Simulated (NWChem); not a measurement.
|  | SMILES | formula | geometry optimised at |
|---|---|---|---|
| A | [CH3][Ge]([CH3])([CH3])[Cl] | C3H9ClGe | PBE0/def2-SVP |
| B | O[SiH](O)O | SiH4O3 | PBE0/def2-SVP |
| C | FB(Br)Br | BBr2F | PBE0/def2-SVP |
| D | [GaH2][I] | GaH2I | PBE0/def2-SVP |

Problem. Rank by dipole moment, lowest first, as NWChem gives it at MN15-L/def2-SVP; def2 core potentials past Kr. Flexible species stand in one conformer each, which need not be the lowest.

Solution. C (0.22 D), D (1.24 D), B (1.80 D), A (2.77 D)
